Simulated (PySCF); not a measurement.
# Heteronuclear NMR

Atom-mapped SMILES (the numbers label the heavy atoms): `[CH3:1]/[N:2]=[C:3]([CH3:4])/[CH:5]=[CH:6]/[F:7]`. Each H is labelled by its parent atom.

Non-relativistic Hamiltonian, rapidly exchanging positions averaged, in vacuum, one computed conformer. Geometry: GFN2-xTB; NMR shieldings at PBE0/pcSseg-1/GIAO; PySCF.

(1) What are the 19F shifts?

(2) What are the 15N shifts?

Results:

(1) 
| atoms | environment | σ (ppm) | δ (ppm) |
| --- | --- | --- | --- |
| F7 | vinylic fluorine | 291.1 | -116.7 |

Shieldings were converted by a linear fit to measured shifts: 19F (scatter 6.0 ppm rms, 7.0 ppm with the 5 outliers that the fit left out vs CFCl3, solution or neat liquid, with a term for F on sp3 carbon). A few per cent of atoms miss by over 2 rms, more outside the fitted compound classes.

On a 500 MHz spectrometer 19F resonates near 470.5 MHz, so 1 ppm is 470.5 Hz.

(2) 
```
atoms     environment  σ (ppm)  δ (ppm)
   N2  imine nitrogen    -83.8    -70.9
```

Shieldings were converted by a linear fit to measured shifts: 15N (scatter 6.3 ppm rms vs CH3NO2, solution or neat liquid). Occasional misses reach two or three times the rms, and more in compound classes unlike the fitted ones.

On a 400 MHz spectrometer 15N resonates near 40.5 MHz, so 1 ppm is 40.5 Hz.

The PBE0/pcSseg-1 NMR shielding run behind this (15 atoms in its input) took 14 s of wall time on one thread of Arm Neoverse V2, with a peak memory of 0.75 GiB. The host was shared, so the time is rough.
